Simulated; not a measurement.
A set of 12 reactions (substitution), with CCSD(T)/CBS values in kJ/mol:

| reaction | ΔE |
| --- | --- |
| `C#CCOC=C` + `N[AsH][SiH3]` → `C#CN[AsH][SiH3]` + `C=COC` | 27.5 |
| `CB[SiH2]OC` + `[SH][Sn][SH]` → `C[S][Sn][SH]` + `CB[SiH2]O` | -43.4 |
| `N=C([SiH3])CS` + HI → `N=C([SiH3])CI` + H₂S | -8.5 |
| `C[Si](F)([SiH3])Cl` + `S[SiH](Cl)Cl` → `CS[SiH](Cl)Cl` + `F[SiH]([SiH3])Cl` | 62.7 |
| `C[SiH2]CC=O` + `[SH][Mg][Cl]` → `C[S][Mg][Cl]` + `O=CC[SiH3]` | 76.2 |
| `CCC(C)(O)CC` + `C[CH2][Ge][OH]` → `C[CH2][Ge][O]C` + `CCC(O)CC` | 65.2 |
| `[NH2][GaH][CH2][SiH3]` + HCl → `[NH2][GaH][CH2]Cl` + SiH₄ | 83.9 |
| `[CH3][Sn]([CH3])([OH])[OH]` + `N[Si](O)(F)F` → `CO[Si](N)(F)F` + `[CH3][SnH]([OH])[OH]` | 98.2 |
| `[CH3][GaH][SnH3]` + `C[SiH](O)[SiH3]` → `CO[SiH](C)[SiH3]` + `[GaH2][SnH3]` | 94.4 |
| `CC(Cl)[CH2][AlH2]` + CH₃OH → `CO[CH2][AlH2]` + `CCCl` | 63.3 |
| `C[Si](F)([SiH3])Cl` + `[OH][In]([SH])[O][SiH3]` → `C[O][In]([SH])[O][SiH3]` + `F[SiH]([SiH3])Cl` | 121.5 |
| `CC(C)(C)[NH][Hf]([F])([F])[F]` + H₂S → `CC(C)(C)S` + `[NH2][Hf]([F])([F])[F]` | -5.6 |

Isolated molecules relaxed with PBE0-D4/def2-TZVP; ΔE leaves out vibrations. CCSD(T)/CBS adds triple-zeta CCSD(T) − MP2 to the extrapolated MP2 energy (def2 sets, frozen cores). This one scheme is used for every species. DFT in def2-TZVPP. B3LYP here is the variant with VWN-RPA as its local correlation; programs differ in this. Elements past krypton have def2 core potentials. For As, Ga, Ge, Hf, I, In, Mg, Sn outer-core shells are correlated without core-valence functions, which leaves a few kJ/mol of doubt a bond. Scalar relativity is left out up to krypton. One conformer a species, not always the lowest.

(1) Give the mean, mean absolute and largest difference (level minus CCSD(T)/CBS, kJ/mol) for: r2SCAN-D4, ωB97X-V, PBE, r2SCAN, PBE0, B3LYP, HF/def2-TZVPP, MP2/def2-TZVPP, SCS-MP2/def2-TZVPP, CCSD/def2-TZVPP, CCSD(T)/def2-TZVPP, HF/CBS(def2), MP2/CBS(def2), CCSD/CBS(def2). (Best estimate.)

The largest T1 diagnostic in the set is 0.016, for `[SH][Sn][SH]` (customary mark 0.02).

CCSD(T)/CBS is a level of theory with its own doubt, and the functionals carry their triple-zeta basis error, so these figures describe this set and don't rank the functionals.

Answers

(1) The program gave:
```
             level   mean  mean absolute  largest
         r2SCAN-D4   -1.9            4.9    -11.5
           ωB97X-V   -3.8            7.1    -14.7
               PBE   -6.1            8.2    -15.9
            r2SCAN   -2.4            5.3    -11.1
              PBE0   -3.9            6.7    -12.1
             B3LYP   -8.2           11.2    -23.0
     HF/def2-TZVPP   -9.7           14.6    -27.5
    MP2/def2-TZVPP    2.1            3.1      5.6
SCS-MP2/def2-TZVPP   -2.0            3.0     -4.9
   CCSD/def2-TZVPP   -0.6            4.4      8.0
CCSD(T)/def2-TZVPP   -0.1            3.2      7.4
      HF/CBS(def2)  -10.0           14.8    -27.7
     MP2/CBS(def2)    2.3            5.3      9.6
    CCSD/CBS(def2)   -0.4            1.5      3.0
```

Wall-clock times of runs on species here (2 to 21 atoms): PBE0-D4/def2-TZVPP single point (45 runs), 0.2 to 12 s each on 2 to 4 threads, plus one NVIDIA H100 GPU for 6 of the runs; r2SCAN-D4/def2-TZVPP single point (45 runs), 0.45 to 12 s each on 2 to 4 threads, plus one NVIDIA H100 GPU for 6 of the runs; wB97X-V/def2-TZVPP single point (45 runs), 0.45 to 22 s each on 2 to 4 threads, plus one NVIDIA H100 GPU for 6 of the runs; PBE0-D4/def2-TZVP relaxation (45 runs), 0.6 s to 2.2 min each on 2 to 4 threads, plus one NVIDIA H100 GPU for 7 of the runs; CCSD(T)/def2-TZVPP single point (45 runs), 0.25 s to 11 min each on 2 to 4 threads, plus one NVIDIA H100 GPU for 9 of the runs; PBE0-D4/def2-TZVP vibrational analysis (38 runs), 1.5 s to 8.4 min each on 2 to 4 threads, plus one NVIDIA H100 GPU for 2 of the runs. They ran on various AMD EPYC, Arm Neoverse and Intel Xeon processors (where recorded). Some hosts and some GPUs were shared, so the times are rough. The program was a development build.
